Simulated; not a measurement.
Reactions of `FCO[SiH3]`.

Program: an electronic-structure code. Geometries: PBE0-D4/def2-TZVP. ΔE: electronic, gas phase. CCSD(T)/CBS adds triple-zeta CCSD(T) − MP2 to the extrapolated MP2 energy (def2 sets, frozen cores). This one scheme is used for every species. DFT in def2-TZVPP. B3LYP here is the variant with VWN-RPA as its local correlation; programs differ in this. One conformer a species, not always the lowest.

| reaction | ωB97X-V (eV) | PBE-D4 (eV) | B3LYP-D4 (eV) | CCSD(T)/CBS(def2) (eV) |
| --- | --- | --- | --- | --- |
| `FCO[SiH3]` + `NN[SiH3]` → `NN([SiH3])[SiH3]` + `OCF` | 0.30 | 0.23 | 0.29 | 0.26 |
| `FCO[SiH3]` + `F[SiH2]Cl` → `F[SiH]([SiH3])Cl` + `OCF` | 0.87 | 0.62 | 0.87 | 0.90 |
| `FCO[SiH3]` + `C[S][AlH][F]` → `[F][AlH][S][SiH3]` + `COCF` | 0.40 | 0.33 | 0.44 | 0.44 |
| `FCO[SiH3]` + `N#COC(F)[SiH3]` → `FCO[SiH2][SiH3]` + `N#COCF` | -0.25 | -0.37 | -0.25 | -0.24 |

Largest T1 diagnostic: 0.014, for `N#COC(F)[SiH3]`.

Wall times of runs on species here: PBE0-D4/def2-TZVP vibrational analysis (9 runs), 21 s to 2.4 min each. They ran on 2 to 4 threads of various AMD EPYC, Arm Neoverse and Intel Xeon processors (where recorded). Some shared hosts; development build.
